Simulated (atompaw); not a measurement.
## PBE PAW (atompaw) dataset for nitrogen, scalar-relativistic all-electron reference.

atompaw 4.2.0.5 input, output lines left out:

```
N 7
GGA-PBE scalarrelativistic loggrid 1500 logderivrange -3 5 201
2 2 0 0 0 0
2 1 3
0 0 0
c
v
v
1
2.40 2.15 2.15 2.00
y
-0.7
n
y
-0.15
n
custom rrkj gramschmidtortho besselshape
2 -0.5 vpsmatchnc
0.85
2.40
2.40
2.40
```

All-electron outer shells of the reference configuration (PBE, scalar-relativistic, ld1.x):

| shell | level (eV) | outermost node (bohr) | outermost maximum (bohr) |
| --- | --- | --- | --- |
| 1s | -384.72 | – | 0.15 |
| 2s | -18.58 | 0.32 | 1.02 |
| 2p | -7.09 | – | 0.98 |

Question: Does this generation succeed?

Answer: No. atompaw 4.2.0.5 stopped with "atompaw: The overlap operator has at least one negative eigenvalue!": the overlap operator built from these waves and projectors is not positive definite.

Time and hardware: the atompaw run behind this lasted 2.1 s of wall time on one thread (processor not recorded).
